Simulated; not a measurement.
`CB[NH][GaH2]` + `[OH][SbH2]` → `[GaH2][O][SbH2]` + `CBN`  (ligand exchange at a Ga–N bond)

Calculated with an electronic-structure code (gas phase, PBE0-D4/def2-TZVP geometries, no zero-point term in ΔE). CCSD(T)/CBS adds triple-zeta CCSD(T) − MP2 to the extrapolated MP2 energy (def2 sets, frozen cores). def2 core potentials past Kr. For Ga, Sb outer-core shells are correlated without core-valence functions, which leaves a few kJ/mol of doubt a bond. Scalar relativity is left out up to krypton. One conformer a species, not always the lowest.

```tsv
level	ΔE (kJ/mol)
MP2/def2-SVP	-52.6
CCSD(T)/def2-SVP	-52.5
MP2/def2-TZVPP	-39.7
HF/CBS(def2)	-45.5
```

(1) What does CCSD(T)/CBS give? (Best estimate.)

Largest T1 diagnostic among the species: 0.016.

Results:

(1) The program gave: -37.3 kJ/mol. The listed levels differ from it by -15.3, -15.2, -2.4, -8.2 kJ/mol.

In def2-TZVPP, CCSD(T) changes the Hartree–Fock value by +6.0 kJ/mol (the triples alone add −0.2 kJ/mol) and MP2 changes it by +5.2 kJ/mol. At CCSD(T), def2-SVP lies −15.1 kJ/mol from the extrapolated value and def2-TZVPP −1.6 kJ/mol.

CCSD(T)/CBS has its own doubt, a few kJ/mol and more with outer-core shells, so smaller differences from it don't rank the levels.

Wall-clock times of runs on species here (5 to 11 atoms): PBE0-D4/def2-TZVPP single point (4 runs), 1.1 to 3.8 s each; PBE0-D4/def2-TZVP vibrational analysis (4 runs), 27 s to 2.4 min each. They ran on 2 to 4 threads of Arm Neoverse V1 or Intel Xeon Platinum 8375C (where recorded). Some hosts were shared with other jobs. The program was a development build.
